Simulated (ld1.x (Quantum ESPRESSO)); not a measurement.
Logarithmic derivatives: silver (Ag), ultrasoft

* Element: Ag (Z = 47)
* Generator: ld1.x (Quantum ESPRESSO) 7.5
* Type: ultrasoft
* Functional: PBE
* Relativity: fully relativistic
* Frozen core: [Ar] 3d10
* Valence charge: 19
* Reference configuration: 4s2 4p6 4d10 5s1 5p0
* Partial waves: 4s (bound): rcut 1.20, rcutus 1.40 bohr; 5s (bound): rcut 1.20, rcutus 1.40 bohr; 4p (bound): rcut 1.40, rcutus 1.55 bohr; 5p (bound, empty): rcut 1.40, rcutus 1.55 bohr; 4d (bound): rcut 1.15, rcutus 1.50 bohr; 4d channel at 0.45 Ry: rcut 1.15, rcutus 1.50 bohr
* Local potential: all-electron potential smoothed inside 1.30 bohr (lloc = -1)
* Core correction: none
* Augmentation charge: built from norm-conserving waves at rcut, not smoothed further

Open shells are filled in proportion to 2j + 1 (rel_dist='average').

The phase is arctan(r·u′/u) with u = r·R(r), unwrapped; energies in Ry, scanned from -9 to 5 Ry. A pole is an energy at which the radial function vanishes at the test radius. The pseudo phase is shifted by a multiple of π to meet the all-electron one at the reference energy, and phase errors are pseudo minus all-electron; the curves can meet again beyond the range given. Levels narrower than the energy grid can be missing from the lists of poles.

| channel | radius (bohr) | reference energy (Ry) | poles, all-electron | poles, pseudo | unbroken range about the reference energy with phases within 0.05 rad | phase error 1 Ry above the reference energy (rad) |
| --- | --- | --- | --- | --- | --- | --- |
| s | 1.70 | -0.32 | -6.54 | -7.55, -6.47 | not even at the reference energy | +0.331 |
| p1/2 | 1.70 | -0.06 | -3.89 | -3.93, 0.07 | not even at the reference energy | +0.183 |
| p3/2 | 1.70 | -0.05 | -3.41 | -3.47, -0.54 | not even at the reference energy | +0.159 |
| d3/2 | 1.70 | -0.57 | 1.10 | 1.04 | not even at the reference energy | -0.016 |
| d5/2 | 1.70 | -0.53 | 1.20 | 1.13 | not even at the reference energy | -0.016 |

A Bessel basis up to 400 Ry misses an occupied level by 1.95 Ry, so cutoffs and ghosts were not judged. Its overlap operator is not positive definite in a basis up to 400 Ry (lowest eigenvalue p1/2 -0.04), so the file is unfit for use: the generalised eigenproblem breaks down once the basis is large enough, and its test numbers describe a broken file. The potential misses its own reference levels by up to 1.0 eV.

Phases in the s channel:

```
E (Ry)  all-electron  pseudo
 -9.00         1.273   4.323
 -8.52         1.225   4.152
 -8.04         1.121   3.172
 -7.56         0.692   1.587
 -7.08        -1.173  -1.271
 -6.60        -1.554  -1.544
 -6.12        -1.654  -1.620
 -5.64        -1.704  -1.661
 -5.16        -1.737  -1.689
 -4.68        -1.763  -1.710
 -4.20        -1.786  -1.728
 -3.72        -1.808  -1.745
 -3.24        -1.831  -1.760
 -2.76        -1.855  -1.775
 -2.28        -1.881  -1.791
 -1.80        -1.913  -1.807
 -1.32        -1.949  -1.824
 -0.84        -1.995  -1.843
 -0.36        -2.052  -1.865
  0.12        -2.128  -1.889
  0.60        -2.233  -1.917
  1.08        -2.383  -1.950
  1.56        -2.605  -1.991
  2.04        -2.926  -2.041
  2.52        -3.322  -2.105
  3.00        -3.693  -2.189
  3.48        -3.969  -2.304
  3.96        -4.155  -2.465
  4.44        -4.283  -2.691
  4.92        -4.373  -2.995
```

Run time: the run behind this took 2.4 s on one thread (processor not recorded).
